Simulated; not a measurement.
Input: A basis named .json is the Basis Set Exchange file of that set.

Input:
```yaml
crystal:
  periodic: [false, false, false]
  atoms:
    - {symbol: K, position_ang: [-0.00000000, -0.00000000, -2.27610594]}
    - {symbol: I, position_ang: [0.00000000, 0.00000000, 0.81596251]}
basis:
  gaussian:
    orbitals: def2-QZVPPD.json
    fitting: {mean_field: def2-universal-jkfit, correlation: def2-QZVPPD-RIFIT.json}
total_charge: -1
magnetization: {spin_polarized: true, initial_magnetization: 1}
correlation: {method: mp2, electrons: outside_noble_gas}
```

Task: What final total energy does it print?

Result: -896.10796 Eh (RI-MP2/def2-QZVPPD). The basis has 161 functions.
